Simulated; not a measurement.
Results of a calculation; reference values are marked as such.
U VIII, configuration [Hg] 6p5. Code: a radial shooting solver on a logarithmic mesh with Libxc functionals. Model: Dirac Kohn-Sham, LB94 model potential, spin-unpolarised, spherical densities, finite nucleus; open shells fill j = l - 1/2 first; Fermi nuclear charge, rms radius 5.8571 fm.

Unscreened Slater integrals over Kohn-Sham orbitals (eV). Large and small components are both included.

integral,value
"F0(6p3/2,6p3/2)",14.855
"F2(6p3/2,6p3/2)",8.2000
"F0(6p3/2,6p1/2)",15.557
"G2(6p3/2,6p1/2)",8.1062
"F0(6p3/2,6s1/2)",16.037
"G1(6p3/2,6s1/2)",9.7462
"F0(6p3/2,5d5/2)",17.850
"F2(6p3/2,5d5/2)",6.3382
"G1(6p3/2,5d5/2)",1.8386
"G3(6p3/2,5d5/2)",1.8168
"F0(6p1/2,6p1/2)",16.440
"F0(6p1/2,6s1/2)",17.054
"G1(6p1/2,6s1/2)",11.793
"F0(6p1/2,5d5/2)",19.419
"G3(6p1/2,5d5/2)",2.6776
"F0(6s1/2,6s1/2)",17.773
"F0(6s1/2,5d5/2)",20.644
"G2(6s1/2,5d5/2)",3.8403
"F0(5d5/2,5d5/2)",27.891
"F2(5d5/2,5d5/2)",14.831
"F4(5d5/2,5d5/2)",10.129

Cost: the calculation behind this took 0.36 s (wall time) on one thread (processor not recorded).
